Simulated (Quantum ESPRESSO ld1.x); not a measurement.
Input (ld1.x (Quantum ESPRESSO 7.5)):

```
 &input
    zed=99.0,
    iswitch=1,
    rel=2,
    dft='PW91',
    config='[Xe] 4f3 6s2 5d0 6p0',
    rel_dist='average',
    verbosity='high',
    lsmall=.true.,
    prefix='ld1',
    max_out_wfc=37,
    file_charge='ld1.rho',
 /
```

Command: `OMP_NUM_THREADS=1 ld1.x < ld1.in > ld1.out`

It prints (banner and zero overlaps left out):

```
     Program LD1 v.7.5 starts

     --------------------------- All-electron run ----------------------------

     dirac relativistic calculation

     atomic number is 99.00
     dft =PW91   lsd =0 sic =0 latt =0  beta=0.20 tr2=1.0E-14
     Exchange-correlation= PW91
                           (   1   4   2   2   0   0   0)
     mesh =2151 r(mesh) =  99.97100 a.u. xmin = -8.00 dx = 0.00800
     1 Ry =  13.60569312 eV, c = 137.03599908

     n l j   nl                  e(Ry)          e(Ha)          e(eV)
     Spin orbit split results
     1 0 0.5 1S 1( 2.00)  -10343.607228302   -5171.803614151-140731.9457331
     2 0 0.5 2S 1( 2.00)   -2093.606324515   -1046.803162257 -28484.9651717
     2 1 0.5 2P 1( 2.00)   -2026.304549348   -1013.152274674 -27569.2778722
     2 1 1.5 2P 1( 4.00)   -1618.224785027    -809.112392514 -22017.0698291
     3 0 0.5 3S 1( 2.00)    -637.406658851    -318.703329425  -8672.3593949
     3 1 0.5 3P 1( 2.00)    -607.413994794    -303.706997397  -8264.2884118
     3 1 1.5 3P 1( 4.00)    -510.634393921    -255.317196961  -6947.5348617
     4 0 0.5 4S 1( 2.00)    -253.301456268    -126.650728134  -3446.3418816
     4 1 0.5 4P 1( 2.00)    -239.712280591    -119.856140296  -3261.4517275
     4 1 1.5 4P 1( 4.00)    -210.353811015    -105.176905507  -2862.0093999
     3 2 1.5 3D 1( 4.00)    -465.531764074    -232.765882037  -6333.8823210
     3 2 2.5 3D 1( 6.00)    -446.827460390    -223.413730195  -6079.3973050
     5 0 0.5 5S 1( 2.00)    -127.448508506     -63.724254253  -1734.0252957
     5 1 0.5 5P 1( 2.00)    -121.142719034     -60.571359517  -1648.2306593
     5 1 1.5 5P 1( 4.00)    -110.348103374     -55.174051687  -1501.3624312
     4 2 1.5 4D 1( 4.00)    -189.763092256     -94.881546128  -2581.8583993
     4 2 2.5 4D 1( 6.00)    -184.221315073     -92.110657537  -2506.4586796
     4 3 2.5 4F 1( 1.29)    -158.816255857     -79.408127928  -2160.8052401
     4 3 3.5 4F 1( 1.71)    -157.129659598     -78.564829799  -2137.8579290
     6 0 0.5 6S 1( 2.00)     -76.633326427     -38.316663213  -1042.6495224
     5 2 1.5 5D 1( 0.00)    -100.760240815     -50.380120407  -1370.9129155
     5 2 2.5 5D 1( 0.00)     -98.705635271     -49.352817635  -1342.9585830
     6 1 0.5 6P 1( 0.00)     -73.420676348     -36.710338174   -998.9391913
     6 1 1.5 6P 1( 0.00)     -68.357533792     -34.178766896   -930.0516274
     Averaged results
     1 0     1S 1( 2.00)  -10343.607228302   -5171.803614151-140731.9457331
     2 0     2S 1( 2.00)   -2093.606324515   -1046.803162257 -28484.9651717
     2 1     2P 1( 6.00)   -1754.251373134    -877.125686567 -23867.8058435
     3 0     3S 1( 2.00)    -637.406658851    -318.703329425  -8672.3593949
     3 1     3P 1( 6.00)    -542.894260879    -271.447130439  -7386.4527118
     4 0     4S 1( 2.00)    -253.301456268    -126.650728134  -3446.3418816
     4 1     4P 1( 6.00)    -220.139967540    -110.069983770  -2995.1568425
     3 2     3D 1(10.00)    -454.309181864    -227.154590932  -6181.1913114
     5 0     5S 1( 2.00)    -127.448508506     -63.724254253  -1734.0252957
     5 1     5P 1( 6.00)    -113.946308594     -56.973154297  -1550.3185072
     4 2     4D 1(10.00)    -186.438025946     -93.219012973  -2536.6185675
     4 3     4F 1( 3.00)    -157.852486566     -78.926243283  -2147.6924909
     6 0     6S 1( 2.00)     -76.633326427     -38.316663213  -1042.6495224
     5 2     5D 1( 0.00)     -99.527477488     -49.763738744  -1354.1403160
     6 1     6P 1( 0.00)     -70.045247977     -35.022623989   -953.0141487

     final scf error:  1.2E-15 reached in  26 iterations

     Etot =  -65892.891639 Ry,  -32946.445820 Ha, -896518.462633 eV

     Ekin =   85552.063325 Ry,   42776.031662 Ha, 1163995.119633 eV
     Encl = -166945.609002 Ry,  -83472.804501 Ha,-2271410.724318 eV
     Eh   =   16450.400258 Ry,    8225.200129 Ha,  223819.097664 eV
     Exc  =    -949.746220 Ry,    -474.873110 Ha,  -12921.955613 eV

     normalization and overlap integrals

     s(1S/1S) =  1.000000  <r> =   0.0122  <r2> =    0.0002  r(max) =   0.0070
     LC norm =  0.84772218 + SC norm =  0.15227782 =  1.00000000
     s(2S/2S) =  1.000000  <r> =   0.0502  <r2> =    0.0031  r(max) =   0.0430
     LC norm =  0.96360168 + SC norm =  0.03639832 =  1.00000000
     s(2P/2P) =  1.000000  <r> =   0.0402  <r2> =    0.0021  r(max) =   0.0307
     LC norm =  0.96348536 + SC norm =  0.03651464 =  1.00000000
     s(2P/2P) =  1.000000  <r> =   0.0515  <r2> =    0.0032  r(max) =   0.0400
     LC norm =  0.97018134 + SC norm =  0.02981866 =  1.00000000
     s(3S/3S) =  1.000000  <r> =   0.1308  <r2> =    0.0198  r(max) =   0.1226
     LC norm =  0.98728675 + SC norm =  0.01271325 =  1.00000000
     s(3P/3P) =  1.000000  <r> =   0.1224  <r2> =    0.0176  r(max) =   0.1131
     LC norm =  0.98735326 + SC norm =  0.01264674 =  1.00000000
     s(3P/3P) =  1.000000  <r> =   0.1421  <r2> =    0.0235  r(max) =   0.1317
     LC norm =  0.98928193 + SC norm =  0.01071807 =  1.00000000
     s(4S/4S) =  1.000000  <r> =   0.2726  <r2> =    0.0840  r(max) =   0.2663
     LC norm =  0.99480485 + SC norm =  0.00519515 =  1.00000000
     s(4P/4P) =  1.000000  <r> =   0.2686  <r2> =    0.0822  r(max) =   0.2600
     LC norm =  0.99490173 + SC norm =  0.00509827 =  1.00000000
     s(4P/4P) =  1.000000  <r> =   0.3012  <r2> =    0.1030  r(max) =   0.2931
     LC norm =  0.99559224 + SC norm =  0.00440776 =  1.00000000
     s(3D/3D) =  1.000000  <r> =   0.1220  <r2> =    0.0174  r(max) =   0.1012
     LC norm =  0.98943496 + SC norm =  0.01056504 =  1.00000000
     s(3D/3D) =  1.000000  <r> =   0.1277  <r2> =    0.0190  r(max) =   0.1061
     LC norm =  0.98988985 + SC norm =  0.01011015 =  1.00000000
     s(5S/5S) =  1.000000  <r> =   0.4975  <r2> =    0.2765  r(max) =   0.5010
     LC norm =  0.99761416 + SC norm =  0.00238584 =  1.00000000
     s(5P/5P) =  1.000000  <r> =   0.5014  <r2> =    0.2820  r(max) =   0.5050
     LC norm =  0.99768074 + SC norm =  0.00231926 =  1.00000000
     s(5P/5P) =  1.000000  <r> =   0.5485  <r2> =    0.3369  r(max) =   0.5559
     LC norm =  0.99792862 + SC norm =  0.00207138 =  1.00000000
     s(4D/4D) =  1.000000  <r> =   0.2905  <r2> =    0.0969  r(max) =   0.2772
     LC norm =  0.99577991 + SC norm =  0.00422009 =  1.00000000
     s(4D/4D) =  1.000000  <r> =   0.2993  <r2> =    0.1026  r(max) =   0.2862
     LC norm =  0.99593791 + SC norm =  0.00406209 =  1.00000000
     s(4F/4F) =  1.000000  <r> =   0.2727  <r2> =    0.0847  r(max) =   0.2324
     LC norm =  0.99625012 + SC norm =  0.00374988 =  1.00000000
     s(4F/4F) =  1.000000  <r> =   0.2766  <r2> =    0.0870  r(max) =   0.2362
     LC norm =  0.99631317 + SC norm =  0.00368683 =  1.00000000
     s(6S/6S) =  1.000000  <r> =   0.8046  <r2> =    0.7203  r(max) =   0.8427
     LC norm =  0.99867666 + SC norm =  0.00132334 =  1.00000000
     s(5D/5D) =  1.000000  <r> =   0.5540  <r2> =    0.3463  r(max) =   0.5604
     LC norm =  0.99804890 + SC norm =  0.00195110 =  1.00000000
     s(5D/5D) =  1.000000  <r> =   0.5661  <r2> =    0.3613  r(max) =   0.5694
     LC norm =  0.99810298 + SC norm =  0.00189702 =  1.00000000
     s(6P/6P) =  1.000000  <r> =   0.8172  <r2> =    0.7452  r(max) =   0.8563
     LC norm =  0.99871175 + SC norm =  0.00128825 =  1.00000000
     s(6P/6P) =  1.000000  <r> =   0.8775  <r2> =    0.8588  r(max) =   0.9202
     LC norm =  0.99881888 + SC norm =  0.00118112 =  1.00000000

     LC charge = 58.12287582 + SC charge =  0.87712418 = 59.00000000

     ------------------------ End of All-electron run ------------------------
```

Run on one thread of a shared host, so times are rough (Intel(R) Xeon(R) Processor @ 2.60GHz): 0.75 s of CPU time, 0.77 s wall, 26 iterations on 2151 mesh points.
